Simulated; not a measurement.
Molecule: C3H6O2 (charge 0, singlet). SMILES: CCC(O)=O
Geometry: optimised at B3LYP-D3(BJ)/def2-TZVP.

Property: atomisation energy, in kcal/mol. Terms: 6-311+G** with 5d; frozen cores in correlated levels; atomisation electronic, to ground-state atoms; six Cartesian d functions in 6-31G* and its kin unless marked 5d; no dispersion term unless named; UHF or UKS for open shells; non-relativistic; LANL2DZ all-electron up to Ne; no spin-orbit coupling. CBS(X,Y): correlation extrapolated as X^-3; Hartree-Fock from the larger set. The bracket is a focal-point correction in the basis named. Ab initio and DFT rows: single points at B3LYP-D3(BJ) geometries.

Coupled cluster is a level with limits of its own, used here on species with T1 under 0.025 (0.045 for open shells) and stable references: RI-MP2/CBS(aug-cc-pVTZ,aug-cc-pVQZ)+[CCSD(T)-MP2]/aug-cc-pVTZ.

Value to compare with, RI-MP2/CBS(aug-cc-pVTZ,aug-cc-pVQZ)+[CCSD(T)-MP2]/aug-cc-pVTZ: 1097.1 kcal/mol.

```json
[
 {"level": "B3LYP/STO-3G", "program": "unnamed code", "atomisation energy (kcal/mol)": "1200.0", "difference": "102.9"},
 {"level": "B3LYP/3-21G", "program": "unnamed code", "atomisation energy (kcal/mol)": "1055.2", "difference": "-41.9"},
 {"level": "B3LYP/LANL2DZ", "program": "unnamed code", "atomisation energy (kcal/mol)": "1028.8", "difference": "-68.3"},
 {"level": "B3LYP/6-31G", "program": "unnamed code", "atomisation energy (kcal/mol)": "1041.0", "difference": "-56.1"},
 {"level": "B3LYP/6-31G*", "program": "unnamed code", "atomisation energy (kcal/mol)": "1088.5", "difference": "-8.6"},
 {"level": "B3LYP/6-31+G*", "program": "unnamed code", "atomisation energy (kcal/mol)": "1079.4", "difference": "-17.7"},
 {"level": "B3LYP/6-31G**", "program": "unnamed code", "atomisation energy (kcal/mol)": "1096.4", "difference": "-0.7"},
 {"level": "B3LYP/def2-SVP", "program": "unnamed code", "atomisation energy (kcal/mol)": "1099.7", "difference": "2.6"},
 {"level": "B3LYP/cc-pVDZ", "program": "unnamed code", "atomisation energy (kcal/mol)": "1076.2", "difference": "-20.9"},
 {"level": "B3LYP/6-311+G**", "program": "unnamed code", "atomisation energy (kcal/mol)": "1082.4", "difference": "-14.7"},
 {"level": "B3LYP/def2-TZVPD", "program": "unnamed code", "atomisation energy (kcal/mol)": "1088.3", "difference": "-8.8"}
]
```

Among the 10 habitual levels, B3LYP/STO-3G lies farthest from RI-MP2/CBS(aug-cc-pVTZ,aug-cc-pVQZ)+[CCSD(T)-MP2]/aug-cc-pVTZ (102.9 kcal/mol) and B3LYP/6-31G** nearest (-0.7); 2 of 10 lie above it, and their mean absolute difference is 33.4 kcal/mol, the median 19.3. One case shows no general order.

The sets are all those run for this method; left out are runs that failed, that the program found above a lower state of the same kind, or whose <S^2> lies over 0.5 above the pure value.
